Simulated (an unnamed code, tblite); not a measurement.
Removing and adding an electron: Si4C6 (the lowest singlet isomer of a short search). Charge 0, multiplicity 1. Geometry: PBE-D4/def2-SVP. The unnamed code, gas phase; energy differences of separate SCF runs; the oxidised species was run as a doublet alone; the reduced species was run as a doublet alone.

| atom | x (Å) | y (Å) | z (Å) |
| --- | --- | --- | --- |
| Si1 | -1.029 | 3.010 | 0.539 |
| Si2 | 3.106 | 0.894 | -0.156 |
| Si3 | 1.640 | -0.911 | -0.305 |
| Si4 | -1.104 | -3.261 | -0.383 |
| C5 | 0.089 | -1.924 | -0.304 |
| C6 | -1.563 | -0.118 | 0.146 |
| C7 | 0.112 | 1.639 | 0.232 |
| C8 | -1.284 | 1.167 | 0.304 |
| C9 | 1.285 | 0.880 | 0.006 |
| C10 | -1.251 | -1.375 | -0.079 |

The xTB rows come from tblite. LC-ωPBE has ω = 0.4 bohr⁻¹. Correlated methods freeze 26 core orbitals. The rows differ in basis, and correlated rows in double-zeta sets carry the largest basis error. The structure comes from a short search, and lower isomers may exist.

```csv
level,−HOMO (eV),vertical IE (eV),−LUMO (eV),vertical EA (eV),HOMO–LUMO gap (eV),IE − EA (eV),remarks
GFN1-xTB,8.71,10.67,7.47,5.71,1.25,4.96,–
GFN2-xTB,6.68,9.25,5.67,3.23,1.02,6.02,–
PBE-D4/def2-SVP,5.18,–,3.82,1.79,1.36,–,"HOMO above zero (-1 doublet), restricted SCF unstable in HF (singlet)"
PBE-D4/def2-TZVP,5.15,7.24,3.81,–,1.34,–,–
PBE0-D4/def2-SVP,5.90,–,3.05,1.73,2.85,–,restricted SCF unstable in HF (singlet)
PBE0-D4/def2-TZVP,5.84,7.23,3.02,–,2.82,–,restricted SCF unstable in HF (singlet)
LC-ωPBE/def2-TZVP,7.88,7.28,0.97,–,6.91,–,"restricted SCF unstable in HF (singlet), spin-contaminated (⟨S²⟩ 0.84) (+1 doublet)"
CCSD/def2-SVP,–,6.97,–,–,–,–,"large T1 (0.031) (singlet), restricted SCF unstable (singlet), spin-contaminated (⟨S²⟩ 1.19) (+1 doublet)"
CCSD(T)/def2-SVP,–,7.06,–,–,–,–,"large T1 (0.031) (singlet), restricted SCF unstable (singlet), spin-contaminated (⟨S²⟩ 1.19) (+1 doublet)"
```

Run but left out: HF/def2-SVP (singlet: restricted singlet, unstable towards broken spin symmetry); MP2/def2-SVP (charge +1 doublet: ⟨S²⟩ 1.19, where a pure state has 0.75).   A HOMO above zero means that the electron is unbound at that level or that self-interaction error raises the level; the energy of removing that electron tells which. Raw xTB energy differences between charge states are shifted by several eV; the methods need an empirical correction for them. Sets without diffuse functions give affinities that are too small.

Wall times with 10 atoms in the input: PBE-D4/def2-SVP single point in the unnamed code (2 runs), 1.9 to 3.8 s each on 4 threads; PBE0-D4/def2-SVP single point in the unnamed code (2 runs), 2.6 to 7 s each on 4 threads; PBE-D4/def2-TZVP single point in the unnamed code (2 runs), 4.8 to 24 s each on 4 threads; LC-wPBE/def2-TZVP single point in the unnamed code (2 runs), 7 to 34 s each on 4 threads; PBE0-D4/def2-TZVP single point in the unnamed code (2 runs), 15 to 35 s each on 4 threads; CCSD(T)/def2-SVP single point in the unnamed code (2 runs), 26 s to 1.7 min each on 4 threads. They ran on Arm Neoverse V2. Each time covers all that its run computed. The hosts were shared with other jobs. The unnamed code was a development build.
